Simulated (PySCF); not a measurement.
Isomers C7H6FNSi:

A. SMILES N#C/C=C1C=C/C(=C/F)[SiH2]\1
B. SMILES N#C[SiH2]/C=C1C=CC\1=C/F
C. `N#CC#C/C=C(/[SiH2]C=C)F`
D. `[SiH2]1/C(=C\C#N)C=C/C1=C/F`

Spectrum 1. ¹H NMR (500 MHz, computed): δ 7.65 (m, 1H), 6.89 (m, 1H), 6.73 (m, 1H), 5.84 (s, 1H), 5.10 (s, 2H). ¹³C{¹H} NMR (computed): δ 170.0 (C), 168.5 (CH), 149.8 (CH), 145.2 (CH), 125.1 (C), 125.1 (C), 109.9 (CH).

Spectrum 2. ¹H NMR (500 MHz, computed): δ 6.72 (m, 1H), 6.46 (m, 1H), 6.32 (m, 1H), 5.41 (m, 1H), 4.76 (m, 2H). ¹³C{¹H} NMR (computed): δ 199.4 (C), 149.7 (CH2), 135.2 (CH), 111.5 (C), 106.8 (CH), 83.5 (C), 76.8 (C).

Spectrum 3. ¹H NMR (500 MHz, computed): δ 7.68 (m, 1H), 7.35 (d, 1H), 6.97 (m, 1H), 5.43 (s, 1H), 4.95 (s, 2H). ¹³C{¹H} NMR (computed): δ 168.4 (CH), 167.5 (C), 149.0 (CH), 145.6 (CH), 124.5 (C), 121.4 (C), 108.2 (CH).

Spectrum 4. ¹H NMR (500 MHz, computed): δ 7.91 (m, 1H), 7.79 (m, 1H), 6.91 (m, 1H), 4.84 (m, 1H), 4.83 (m, 2H). ¹³C{¹H} NMR (computed): δ 165.8 (C), 156.4 (CH), 151.1 (CH), 143.9 (CH), 133.3 (C), 125.8 (C), 97.7 (CH).

Method: geometry from GFN2-xTB, shieldings: GIAO PBE0/pcSseg-1, in PySCF (isolated molecule, single conformer, fast rotation and ring inversion assumed for equivalent nuclei, non-relativistic Hamiltonian).

Chemical shifts δ = σref − σ; ¹H (σref 31.72), ¹³C (σref 186.93) against TMS, all at this level. Splittings of carbon signals by F and P are missing where no couplings were computed. Where no couplings were computed, multiplicities follow the n + 1 count of equivalent neighbours, and m marks all less simple cases (inequivalent or close neighbours, rings, F or P nearby). Shifts are as computed. Against solution values, carbons near 30 ppm lie about +3 ppm off and those near 130 ppm about +5 ppm. Of 1309 compounds with measured shifts, 239 miss one by over three times the rms of a fit or turn the order of signals round; such compounds aren't used in these exercises.

Which spectrum belongs to which compound?

## Answers

1–D, 2–C, 3–A, 4–B.

- Spectrum 1 (D): 7 ¹³C signals; δC 149.8 is an alkene CH; δC 145.2 is an alkene CH.
- Spectrum 2 (C): 7 ¹³C signals; δC 149.7 is a terminal =CH2 carbon; δC 135.2 is an alkene CH.
- Spectrum 3 (A): 7 ¹³C signals; δC 149.0 is an alkene CH; δC 145.6 is an alkene CH.
- Spectrum 4 (B): 7 ¹³C signals; δC 156.4 is an alkene CH; δC 151.1 is an alkene CH.

Cost: 4 timed runs behind this (PBE0/pcSseg-1 NMR shielding; inputs of 16 atoms) needed 55 to 94 s of wall time each, on one thread of Arm Neoverse N1 or Intel Xeon at 2.7 GHz. The hosts were shared with other jobs.
